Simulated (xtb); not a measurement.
xtb input (GFN1-xTB):

```bash
xtb mol.xyz --gfn 1 --sp --chrg 0 --uhf 0
```
mol.xyz:
```
2

K     -0.00000000    -0.00000000    -2.27610594
I      0.00000000     0.00000000     0.81596251
```

Output:

```
           -------------------------------------------------
          |                Calculation Setup                |
           -------------------------------------------------

           -------------------------------------------------
          |                 G F N 1 - x T B                 |
           -------------------------------------------------

        Reference                      10.1021/acs.jctc.7b00118
      * Hamiltonian:
        H0-scaling (s, p, d)           1.850000    2.250000    2.000000
        zeta-weighting                 0.000000
      * Dispersion:
        s8                             2.400000
        a1                             0.630000
        a2                             5.000000
        s9                             0.000000
      * Repulsion:
        kExp                           1.500000
        rExp                           1.000000
      * Coulomb:
        alpha                          2.000000
        third order                    atomic
        anisotropic                    false
      * Halogen bond correction:
        rad-scale                      1.300000
        damping                        0.440000

          ...................................................
          :                      SETUP                      :
          :.................................................:
          :  # basis functions                  14          :
          :  # atomic orbitals                  13          :
          :  # shells                            5          :
          :  # electrons                         8          :
          :  # halogen bonds                     0          :
          :  max. iterations                   250          :
          :  Hamiltonian                  GFN1-xTB          :
          :  restarted?                      false          :
          :  GBSA solvation                  false          :
          :  PC potential                    false          :
          :  electronic temp.          300.0000000     K    :
          :  accuracy                    1.0000000          :
          :  -> integral cutoff          0.2500000E+02      :
          :  -> integral neglect         0.1000000E-07      :
          :  -> SCF convergence          0.1000000E-05 Eh   :
          :  -> wf. convergence          0.2000000E-04 e    :
          :  Broyden damping             0.4000000          :
          :  net charge                          0          :
          :  unpaired electrons                  0          :
          ...................................................

 iter      E             dE          RMSdq      gap      omega  full diag
   1     -3.1314022 -0.313140E+01  0.478E+01    2.81       0.0  T
   2     -4.1071797 -0.975778E+00  0.209E+01   10.67       1.0  T
   3     -4.1344677 -0.272880E-01  0.148E+01   10.12       1.0  T
   4     -4.0334922  0.100976E+00  0.590E+01    6.55       1.0  T
   5     -4.9185622 -0.885070E+00  0.650E+01   10.42       1.0  T
   6     -4.2604782  0.658084E+00  0.544E+00    5.54       1.0  T
   7     -4.1388897  0.121588E+00  0.774E+00    1.66       1.0  T
   8     -4.2865611 -0.147671E+00  0.364E+00    4.47       1.0  T
   9     -4.2964324 -0.987126E-02  0.161E+00    2.75       1.0  T
  10     -4.3021608 -0.572841E-02  0.133E+00    3.01       1.0  T
  11     -4.3013356  0.825155E-03  0.145E+00    2.95       1.0  T
  12     -4.2999002  0.143542E-02  0.122E+00    2.87       1.0  T
  13     -4.3008602 -0.960014E-03  0.100E+00    2.92       1.0  T
  14     -4.3005442  0.315963E-03  0.100E+00    2.90       1.0  T
  15     -4.3009394 -0.395199E-03  0.940E-01    2.92       1.0  T
  16     -4.3017522 -0.812755E-03  0.802E-01    2.97       1.0  T
  17     -4.3033878 -0.163562E-02  0.369E-01    3.12       1.0  T
  18     -4.3037242 -0.336356E-03  0.181E-01    3.19       1.0  T
  19     -4.3038289 -0.104711E-03  0.160E-02    3.26       4.4  T
  20     -4.3038296 -0.762897E-06  0.157E-03    3.27      44.9  T
  21     -4.3038296 -0.594691E-08  0.140E-04    3.27     506.7  T
  22     -4.3038296 -0.307292E-10  0.368E-06    3.27   19231.2  T

   *** convergence criteria satisfied after 22 iterations ***

         #    Occupation            Energy/Eh            Energy/eV
      -------------------------------------------------------------
         1        2.0000           -0.7824893             -21.2926
         2        2.0000           -0.3404862              -9.2651
         3        2.0000           -0.3363211              -9.1518
         4        2.0000           -0.3363211              -9.1518 (HOMO)
         5                         -0.2163053              -5.8860 (LUMO)
         6                         -0.1207780              -3.2865
         7                         -0.1207780              -3.2865
         8                          0.0182679               0.4971
         9                          0.0182679               0.4971
       ...                                ...                  ...
        13                          0.0837937               2.2801
      -------------------------------------------------------------
                  HL-Gap            0.1200159 Eh            3.2658 eV
             Fermi-level           -0.2763132 Eh           -7.5189 eV

 SCC (total)                   0 d,  0 h,  0 min,  0.002 sec
 SCC setup                      ...        0 min,  0.000 sec (  2.889%)
 Dispersion                     ...        0 min,  0.000 sec (  1.121%)
 classical contributions        ...        0 min,  0.000 sec (  0.889%)
 integral evaluation            ...        0 min,  0.000 sec ( 17.758%)
 iterations                     ...        0 min,  0.001 sec ( 60.442%)
 molecular gradient             ...        0 min,  0.000 sec ( 13.524%)
 printout                       ...        0 min,  0.000 sec (  2.699%)

         :::::::::::::::::::::::::::::::::::::::::::::::::::::
         ::                     SUMMARY                     ::
         :::::::::::::::::::::::::::::::::::::::::::::::::::::
         :: total energy              -4.298904988116 Eh    ::
         :: gradient norm              0.010513300485 Eh/a0 ::
         :: HOMO-LUMO gap              3.265797978360 eV    ::
         ::.................................................::
         :: SCC energy                -4.303829647146 Eh    ::
         :: -> electrostatic           0.021643873649 Eh    ::
         :: repulsion energy           0.005235452816 Eh    ::
         :: dispersion energy         -0.000310793786 Eh    ::
         :: halogen bond corr.         0.000000000000 Eh    ::
         :: add. restraining           0.000000000000 Eh    ::
         :: total charge              -0.000000000000 e     ::
         :::::::::::::::::::::::::::::::::::::::::::::::::::::

           -------------------------------------------------
          |                Property Printout                |
           -------------------------------------------------

    * Orbital Energies and Occupations

         #    Occupation            Energy/Eh            Energy/eV
      -------------------------------------------------------------
         1        2.0000           -0.7824893             -21.2926
         2        2.0000           -0.3404862              -9.2651
         3        2.0000           -0.3363211              -9.1518
         4        2.0000           -0.3363211              -9.1518 (HOMO)
         5                         -0.2163053              -5.8860 (LUMO)
         6                         -0.1207780              -3.2865
         7                         -0.1207780              -3.2865
         8                          0.0182679               0.4971
         9                          0.0182679               0.4971
Note: The following floating-point exceptions are signalling: IEEE_DENORMAL
normal termination of xtb
        10                          0.0185481               0.5047
        11                          0.0325789               0.8865
        12                          0.0325789               0.8865
        13                          0.0837937               2.2801
      -------------------------------------------------------------
                  HL-Gap            0.1200159 Eh            3.2658 eV
             Fermi-level           -0.2763132 Eh           -7.5189 eV

  Mulliken/CM5 charges         n(s)   n(p)   n(d)
     1K     0.31448  0.38239   0.191  0.494  0.000
     2I    -0.31448 -0.38239   1.922  5.394 -0.001

Wiberg/Mayer (AO) data.
largest (>0.10) Wiberg bond orders for each atom

 ---------------------------------------------------------------------------
     #   Z sym  total        # sym  WBO       # sym  WBO       # sym  WBO
 ---------------------------------------------------------------------------
     1  19 K    1.222 --     2 I    1.222
     2  53 I    1.222 --     1 K    1.222
 ---------------------------------------------------------------------------

Topologies differ in total number of bonds
Writing topology from bond orders to xtbtopo.mol

 dipole moment from electron density (au)
     X       Y       Z
  -0.0000   0.0000  -3.2742  total (Debye):    8.322

           -------------------------------------------------
          | TOTAL ENERGY               -4.298904988116 Eh   |
          | GRADIENT NORM               0.010513300485 Eh/α |
          | HOMO-LUMO GAP               3.265797978360 eV   |
           -------------------------------------------------

------------------------------------------------------------------------
------------------------------------------------------------------------
 total:
 SCF:
```
